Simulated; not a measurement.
Reactions of FH$_{5}$SSi$_{2}$ (`F[SiH2][SiH2]S`).

Isolated molecules relaxed with PBE0-D4/def2-TZVP; ΔE leaves out vibrations. CCSD(T)/CBS adds triple-zeta CCSD(T) − MP2 to the extrapolated MP2 energy (def2 sets, frozen cores). This one scheme is used for every species. def2 core potentials past Kr. For Sn outer-core shells are correlated without core-valence functions, which leaves a few kJ/mol of doubt a bond. One conformer a species, not always the lowest.

**Question.** Order these by ΔE at CCSD(T)/CBS, lowest first. (Estimate.)
A. `F[SiH2][SiH2]S` + `OC(F)[SiH3]` → `OC(F)[SiH2]S` + `F[SiH2][SiH3]`
B. `F[SiH2][SiH2]S` + `C=N` → `C=N[SiH2]S` + `F[SiH3]`
C. `F[SiH2][SiH2]S` + `C[SiH2]N(C)[SiH3]` → `C[SiH2][SiH2]S` + `CN([SiH3])[SiH2]F`
D. `F[SiH2][SiH2]S` + H–F → `F[SiH2]F` + `[SiH3]S`
E. `F[SiH2][SiH2]S` + `C[SiH2]S[SiH2]F` → `C[SiH2][SiH2][SiH2]F` + `F[SiH2]SS`
F. `F[SiH2][SiH2]S` + `N[CH](F)[SnH3]` → `F[SiH2][CH](F)[SnH3]` + `N[SiH2]S`

**Answer.** D (-157.7 kJ/mol), F (-89.7 kJ/mol), B (-48.5 kJ/mol), C (-33.0 kJ/mol), A (-12.4 kJ/mol), E (+161.5 kJ/mol).

Largest T1 diagnostic: 0.013, for `N[CH](F)[SnH3]`.

Wall-clock times of runs on species here: PBE0-D4/def2-TZVP vibrational analysis (14 runs), 1.2 s to 2.8 min each. They ran on 2 to 4 threads of various AMD EPYC, Arm Neoverse and Intel Xeon processors (where recorded), plus one NVIDIA H100 GPU for one of the runs. Some shared hosts and GPUs; development build.
